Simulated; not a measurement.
Reactions of C₂H₃F₃SSi (`C=CS[Si](F)(F)F`).

Calculated with an electronic-structure code (gas phase, PBE0-D4/def2-TZVP geometries, no zero-point term in ΔE). CCSD(T)/CBS adds triple-zeta CCSD(T) − MP2 to the extrapolated MP2 energy (def2 sets, frozen cores). This one scheme is used for every species. For Se outer-core shells are correlated without core-valence functions, which leaves a few kJ/mol of doubt a bond. Scalar relativity is left out up to krypton. Each species was taken in one conformer, which may not be the lowest. Close contacts that the SMILES don't draw, and that count in the energies: Cl···Zn 2.90 Å in `[CH3][Zn][S][Si](Cl)(Cl)Cl`.

**Question.** Order these by ΔE at CCSD(T)/CBS, lowest first. (Best estimate.)
A. `C=CS[Si](F)(F)F` + `[CH3][Zn][S][Si](Cl)(Cl)Cl` → `[CH3][Zn][S][Si](F)(F)F` + `C=CS[Si](Cl)(Cl)Cl`
B. `C=CS[Si](F)(F)F` + `F[SiH](F)Cl` → `C=C[Si](F)(F)Cl` + `F[Si](F)(F)S`
C. `C=CS[Si](F)(F)F` + `[SiH3]CS` → `F[Si](F)(F)CS` + `C=CS[SiH3]`
D. `C=CS[Si](F)(F)F` + H₂ → `F[SiH](F)F` + `C=CS`
E. `C=CS[Si](F)(F)F` + `O[SiH](O)O` → `O[SiH](O)O[Si](F)(F)F` + `C=CS`
F. `C=CS[Si](F)(F)F` + `B[SeH]` → `F[Si](F)(F)[SeH]` + `BSC=C`
G. `C=CS[Si](F)(F)F` + `N[SiH](O)O` → `O[SiH](O)N[Si](F)(F)F` + `C=CS`

**Answer.** E (-19.4 kcal/mol), B (-13.0 kcal/mol), G (-8.1 kcal/mol), F (-3.8 kcal/mol), C (-1.4 kcal/mol), A (+1.1 kcal/mol), D (+7.6 kcal/mol).

Largest T1 diagnostic: 0.014, for `BSC=C`.

Wall times of runs on species here: PBE0-D4/def2-TZVP vibrational analysis (17 runs), 0.15 s to 4.2 min each. They ran on 2 to 4 threads of various AMD EPYC, Arm Neoverse and Intel Xeon processors (where recorded), plus one NVIDIA H100 GPU for 4 of the runs. Some shared hosts and GPUs; development build.
